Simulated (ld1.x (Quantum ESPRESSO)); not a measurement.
Cm: excitation energies, all-electron against PAW

Cm, PAW, made with ld1.x (Quantum ESPRESSO) 7.5 (PBE, scalar-relativistic). Core [Xe] 4f14, reference 5d10 5f7 6s2 6p6 6d1 7s2 7p0. Waves: 6s (bound): rcut 1.90, rcutus 2.00 bohr; 7s (bound): rcut 1.90, rcutus 2.00 bohr; 6p (bound): rcut 2.35, rcutus 2.90 bohr; 7p (bound, empty): rcut 2.35, rcutus 2.90 bohr; 5d (bound): rcut 1.05, rcutus 1.10 bohr; 6d (bound): rcut 1.05, rcutus 1.10 bohr; 5f (bound): rcut 1.40, rcutus 1.50 bohr; 5f channel at 1.65 Ry: rcut 1.40, rcutus 1.50 bohr. Local part: all-electron potential smoothed inside 1.75 bohr (lloc = -1). Core correction: Bessel-smoothed model core inside 0.75 bohr. Augmentation charge: PSQ, inside the norm-conserving radii.

Energies are relative to the spin-unpolarised reference configuration 5d10 5f7 6s2 6p6 6d1 7s2 7p0; without spin polarisation the order of configurations can differ from experiment. Not all tests gave a result: test run stopped at test 4 of 7 (negative rho).

Its overlap operator is not positive definite in a basis up to 400 Ry (lowest eigenvalue p -0.25), so the file is unfit for use: the generalised eigenproblem breaks down once the basis is large enough, and its test numbers describe a broken file.

```csv
valence configuration,charge,ΔE all-electron (eV),error AE − PS (meV)
5d10 5f7 6s2 6p6 6d1 7s1 7p0,+1,7.141,-4.0
5d10 5f7 6s2 6p6 6d1 7s0 7p0,+2,19.973,-7.4
5d10 5f7 6s2 6p6 6d0 7s0 7p0,+3,38.710,+53
```

The ghost test of this file was not conclusive.

The calculation behind this took 5 s on one thread (processor not recorded).
